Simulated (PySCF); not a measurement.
InMe2(amdMe), C6H15InN2.
Geometry (PBE0-D3(BJ)/def2-SVP, Å), atoms numbered from 1 in this order:
```xyz
24
C6H15InN2 angstrom
In     1.295    0.007    0.846
C      1.028   -0.007    2.994
H     -0.043    0.053    3.234
H      1.544    0.846    3.459
H      1.436   -0.931    3.431
C      3.101    0.038   -0.347
H      2.840   -0.005   -1.414
H      3.749   -0.818   -0.106
H      3.673    0.959   -0.160
N     -0.367    1.108   -0.182
C     -0.850    2.417   -0.500
C     -0.962   -0.009   -0.578
C     -2.211   -0.014   -1.410
N     -0.343   -1.119   -0.200
C     -0.796   -2.433   -0.543
H     -0.926    2.604   -1.589
H     -0.156    3.170   -0.098
H     -1.843    2.637   -0.061
H     -1.946    0.019   -2.480
H     -2.838    0.862   -1.195
H     -2.803   -0.923   -1.241
H     -0.099   -3.178   -0.134
H     -0.844   -2.607   -1.636
H     -1.795   -2.674   -0.130
```

Computed with PySCF, PBE0-D3(BJ)/def2-SVP geometry optimisation, gas phase, def2 core potentials past Kr.

(1) Which atoms are bound to In1, and at what distances?

(2) List the angles at In1.

(3) Describe the arrangement about In1 in numbers.

(4) What are the other bond lengths?

(5) Give some angles away from the centre.

(6) What are the rotational constants (commonest isotopes, rigid rotor)?

Results:

(1) 4 atoms: C2 2.164 Å, C6 2.164 Å, N10 2.244 Å, N14 2.247 Å. The nearest atom not counted as bound is C12, at 2.67 Å.

(2) 
```csv
angle,degrees,distance of the outer atoms (Å)
C2–In1–C6,130.5,3.93
C2–In1–N14,111.6,3.65
C2–In1–N10,111.5,3.64
C6–In1–N14,111.0,3.64
C6–In1–N10,111.0,3.63
N10–In1–N14,59.5,2.23
```

(3) Angles from 59.5° to 130.5°; τ4 = (360° − α − β)/141° = 0.84 with α and β the two widest (0 for a square, 1 for a tetrahedron).

(4) N10–C11, N14–C15 1.431 Å; N10–C12, C12–N14 1.326 Å; C12–C13 1.501 Å. (A selection.)

(5) In1–N10–C11 143.2°, In1–N10–C12 93.2°, C11–N10–C12 123.6°, N10–C12–C13 122.8°, N10–C12–N14 114.2°.

(6) A = 1406, B = 778.0, C = 675.6 MHz: an asymmetric top.

Point group: near Cs, missed by 0.16 Å at most; the miss may be what the optimiser left on a soft mode. Charge 0, singlet. Stationary, but not proved a minimum.

One conformer stands for the species.

Run time: the PBE0-D3(BJ)/def2-SVP geometry optimisation behind this (24 atoms in its input) took 5.2 min of wall time on one thread of Arm Neoverse V1, with a peak memory of 1 GiB. The host was shared, so the time is rough.
